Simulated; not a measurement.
All-electron atom: At3+ in [Hg] 6p1.75 7p0.25 (fractional occupations, a model configuration).

Calculated with a radial shooting solver on a logarithmic mesh with Libxc functionals: Dirac Kohn-Sham, LDA (Slater exchange, Perdew-Zunger correlation), spin-unpolarised, spherical densities, finite nucleus; open shells fill j = l - 1/2 first; Fermi nuclear charge, rms radius 5.5391 fm.

Energy parts (eV):
total: -623287.38
kinetic: 734613.77
electron-nucleus: -1582706.97
Hartree: 235757.92
exchange-correlation: -10952.10

Orbitals (lengths in bohr, moments of r in powers of bohr; r(90%) holds 90 % of the orbital's charge):
| orbital | occ. | eigenvalue (eV) | r(90%) | <r^2> |
|---|---|---|---|---|
| 1s1/2 | 2 | -95629.11 | 0.0281 | 0.0003258 |
| 2s1/2 | 2 | -17348.65 | 0.100 | 0.004861 |
| 2p1/2 | 2 | -16699.23 | 0.0872 | 0.003397 |
| 2p3/2 | 4 | -14102.24 | 0.0995 | 0.004573 |
| 3s1/2 | 2 | -4255.219 | 0.244 | 0.03146 |
| 3p1/2 | 2 | -3958.099 | 0.235 | 0.02846 |
| 3p3/2 | 4 | -3372.790 | 0.259 | 0.03473 |
| 3d3/2 | 4 | -2883.621 | 0.233 | 0.02634 |
| 3d5/2 | 6 | -2760.418 | 0.240 | 0.02803 |
| 4s1/2 | 2 | -1024.695 | 0.521 | 0.1493 |
| 4p1/2 | 2 | -893.9403 | 0.528 | 0.1504 |
| 4p3/2 | 4 | -747.5022 | 0.577 | 0.1806 |
| 4d3/2 | 4 | -534.1610 | 0.595 | 0.1849 |
| 4d5/2 | 6 | -506.8421 | 0.611 | 0.1950 |
| 4f5/2 | 6 | -228.5019 | 0.653 | 0.2044 |
| 4f7/2 | 8 | -222.0007 | 0.662 | 0.2102 |
| 5s1/2 | 2 | -216.4682 | 1.12 | 0.6965 |
| 5p1/2 | 2 | -169.4939 | 1.20 | 0.7818 |
| 5p3/2 | 4 | -139.3668 | 1.32 | 0.9517 |
| 5d3/2 | 4 | -72.2970 | 1.62 | 1.374 |
| 5d5/2 | 6 | -68.3108 | 1.68 | 1.465 |
| 6s1/2 | 2 | -47.9378 | 2.63 | 3.808 |
| 6p1/2 | 1.75 | -36.1612 | 3.01 | 4.925 |
| 6p3/2 | 0 | -31.8751 | 3.31 | 5.978 |
| 6d3/2 | 0 | -18.2547 | 4.65 | 11.53 |
| 6d5/2 | 0 | -17.8327 | 4.76 | 12.09 |
| 7s1/2 | 0 | -18.1239 | 5.56 | 17.47 |
| 7p1/2 | 0.25 | -14.7492 | 6.36 | 22.83 |
| 7p3/2 | 0 | -13.6817 | 6.79 | 26.18 |

The highest occupied level is 7p1/2 at -14.749 eV. The configuration is held as typed, so some empty levels lie below it. Summed over all electrons, <r^2> = 49.70 bohr^2, which gives a Langevin (diamagnetic) susceptibility term of -39.4 x 10^-6 cm^3/mol. The electron density at the nucleus is 3.489e+06 e/bohr^3. The density falls to 0.001 e/bohr^3 at r = 3.77 bohr.

Run on one thread of a shared host, so times are rough (Arm Neoverse V2): 0.18 s of CPU time, 0.18 s wall, 14 iterations on 2297 mesh points.
